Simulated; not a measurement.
Results of a calculation; reference values are marked as such.
The polonium ion Po74+, 10 electrons, occupied as [Ne].

Level of theory: scalar-relativistic Kohn-Sham, PBE, spin-polarised, spherical densities, finite nucleus; Fermi nuclear charge, rms radius 5.5628 fm (a radial shooting solver on a logarithmic mesh with Libxc functionals).

Energy parts (hartree):
total: -14684.4229
kinetic: 17449.2877
electron-nucleus: -32915.0727
Hartree: 941.7400
exchange-correlation: -160.3779

Orbitals (lengths in bohr, moments of r in powers of bohr):
1s: occ. 2; eigenvalue (hartree) -3690.129; <1/r> 105.3
2s: occ. 2; eigenvalue (hartree) -867.7825; <1/r> 25.11
2p: occ. 6; eigenvalue (hartree) -778.9183; <1/r> 21.86

The highest occupied level is 2p at -21195 eV. The electron density at the nucleus is 3.375e+06 e/bohr^3 (large components only). The density falls to 0.001 e/bohr^3 at r = 0.28 bohr. Summed over all electrons, <r^2> = 0.03560 bohr^2, which gives a Langevin (diamagnetic) susceptibility term of -0.0282 x 10^-6 cm^3/mol.

Time and hardware: the run behind this needed 0.08 s of wall time on one thread (processor not recorded).
